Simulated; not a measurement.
All-electron atom: Rn2+ in [Hg] 6p4 (the NIST ground configuration). Method: non-relativistic Kohn-Sham, PBEsol, spin-unpolarised, spherical densities, point nucleus; relativity is left out, which matters for an element this heavy; computed with a radial shooting solver on a logarithmic mesh with Libxc functionals.

Unscreened Slater integrals over Kohn-Sham orbitals (cm^-1).

F0(6p,6p): 85880
F2(6p,6p): 47230
F0(6p,6s): 91151
G1(6p,6s): 62062
F0(6p,5d): 105460
F2(6p,5d): 32834
G1(6p,5d): 9592.9
G3(6p,5d): 9130.7
F0(6p,5p): 107340
F2(6p,5p): 28139
G0(6p,5p): 4781.0
G2(6p,5p): 6569.9
F0(6s,6s): 97916
F0(6s,5d): 117880
G2(6s,5d): 14854
F0(6s,5p): 120460
G1(6s,5p): 8368.2
F0(5d,5d): 186510
F2(5d,5d): 98810
F4(5d,5d): 66853
F0(5d,5p): 199840
F2(5d,5p): 105110
G1(5d,5p): 132540
G3(5d,5p): 83293
F0(5p,5p): 216980
F2(5p,5p): 117480

Derived for the open shells (J is the average intra-shell exchange parameter used in DFT+U). 6p: J = F2/5 = 9446 cm^-1.

Cost: the calculation behind this took 0.13 s of wall time on one thread (processor not recorded).
